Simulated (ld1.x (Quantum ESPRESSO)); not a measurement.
Wu–Cohen PAW dataset for Tb (Z = 65), scalar-relativistic all-electron reference.

| Property | Result |
| --- | --- |
| Element | terbium |
| Generator | ld1.x (Quantum ESPRESSO) 7.5 |
| Type | PAW |
| Functional | Wu–Cohen |
| Relativity | scalar-relativistic |
| Frozen core | [Kr] 4d10 5s2 |
| Valence charge | 17 |
| Reference configuration | 4f9 5p6 5d0 6s2 6p0 |
| Partial waves | 6s (bound): rcut 3.65, rcutus 4.20 bohr; 6s channel at 1.6 Ry: rcut 3.65, rcutus 4.20 bohr; 5p (bound): rcut 2.60, rcutus 2.90 bohr; 6p (bound, empty): rcut 2.60, rcutus 2.90 bohr; 5d (bound, empty): rcut 3.35, rcutus 3.50 bohr; 5d channel at 5.05 Ry: rcut 3.35, rcutus 3.50 bohr; 4f (bound): rcut 0.85, rcutus 1.15 bohr; 4f channel at 0.65 Ry: rcut 0.85, rcutus 1.15 bohr |
| Local potential | all-electron potential smoothed inside 3.30 bohr (lloc = -1) |
| Core correction | Bessel-smoothed model core inside 0.55 bohr |
| Augmentation charge | PSQ, inside the norm-conserving radii |

All-electron outer shells of the reference configuration (Wu–Cohen, scalar-relativistic, ld1.x):

```
shell  level (eV)  outermost node (bohr)  outermost maximum (bohr)
   4d     -146.86                   0.26                      0.55
   5s      -47.51                   0.64                      1.18
   5p      -24.84                   0.69                      1.35
   6s       -3.72                   1.60                      3.54
   4f       -3.06                      –                      0.56
   5d       -1.32                   0.78                      2.12
   6p       -1.14                   1.96                      4.77
```

(1) Does this generation succeed?

Answers

(1) No. ld1.x (Quantum ESPRESSO) 7.5 stopped with "new_paw_hamiltonian: negative rho": the pseudo-density turned negative during the self-consistent test, most likely because a state had been found with a wrong node count and its wave set to zero before. Before that it printed "Warning: n=1, l=0 expected 0 nodes, found 1".

The run behind this lasted 0.68 s of wall time on one thread (processor not recorded).
